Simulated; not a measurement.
All-electron atom: neutral rubidium in [Kr] 5s1. Calculated with a radial shooting solver on a logarithmic mesh with Libxc functionals: non-relativistic Kohn-Sham, exchange-only PBE, spin-polarised, spherical densities, point nucleus; open shells are filled with parallel spins first (spin-orbit coupling, left out, can overturn this in heavy ions); relativity is left out, which matters for an element this heavy.

Normalised radial functions P(r) = r R(r), r in bohr:

r,3d up,4p down,5s up
0.003894,0.0001,0.0025,0.0163
0.005277,0.0001,0.0045,0.0209
0.007095,0.0003,0.0079,0.0262
0.009615,0.0007,0.0138,0.0321
0.01303,0.0017,0.0237,0.0376
0.01766,0.0041,0.0400,0.0415
0.02374,0.0093,0.0645,0.0414
0.03218,0.0210,0.1012,0.0344
0.04361,0.0458,0.1497,0.0175
0.05864,0.0941,0.2024,-0.0094
0.07947,0.1871,0.2446,-0.0427
0.1077,0.3469,0.2420,-0.0682
0.146,0.5895,0.1554,-0.0650
0.1962,0.8905,-0.0243,-0.0202
0.266,1.1952,-0.2554,0.0555
0.3605,1.3735,-0.4001,0.1101
0.4846,1.3203,-0.3182,0.0855
0.6568,1.0338,0.0223,-0.0270
0.8901,0.6377,0.4714,-0.1548
1.206,0.2959,0.7882,-0.1898
1.622,0.0996,0.8167,-0.0805
2.198,0.0207,0.5984,0.1341
2.979,0.0024,0.3166,0.3460
4.005,0.0001,0.1215,0.4609
5.428,0.0000,0.0289,0.4413
7.357,0.0000,0.0038,0.3025
9.97,0.0000,0.0002,0.1467
13.4,0.0000,0.0000,0.0467
18.17,0.0000,0.0000,0.0078

3d up: eigenvalue -105.02 eV, 0 radial nodes, <r> = 0.524 bohr, 90 % of the charge inside 0.853 bohr. 4p down: eigenvalue -14.920 eV, 2 radial nodes at r = 0.190, 0.647 bohr, <r> = 1.74 bohr, 90 % of the charge inside 2.64 bohr. 5s up: eigenvalue -2.158 eV, 4 radial nodes at r = 0.0534, 0.214, 0.618, 1.84 bohr, <r> = 5.42 bohr, 90 % of the charge inside 8.19 bohr.

Run time: the run behind this needed 0.29 s of wall time on one thread (processor not recorded).
